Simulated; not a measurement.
The gradient vanishes at this geometry of CH3S2 (charge +1) (point group Cs).

```xyz
6

S      1.0217     0.7827    -0.0825
S      2.3668    -0.5298     0.0575
C     -0.6126     0.0428    -0.0049
H     -0.7216    -0.6777    -0.8321
H     -0.7227    -0.4875     0.9554
H     -1.3318     0.8695    -0.0932
```
Charge +1, spin multiplicity 1.

Problem. Minimum or saddle, according to PBE/def2-TZVP, restricted as run?

Solution. First-order saddle, 124i cm⁻¹. Modes (cm⁻¹): 124i, 277, 640, 719, 792, 919, 1252, 1351, 1356, 2950, 3038, 3077. The lowest imaginary mode moves mainly H5, H4, H6. Stepping along it and relaxing lowers the energy by 0.75 kcal/mol: the bonds are kept (that point against this one: another conformation, H–C–S–S torsions 0/123° against 60/180°), and the point group is then Cs (minimum). Another start of this set ends 15.9 kcal/mol lower than the final point ([H]/[S+]=C\S; Cs).
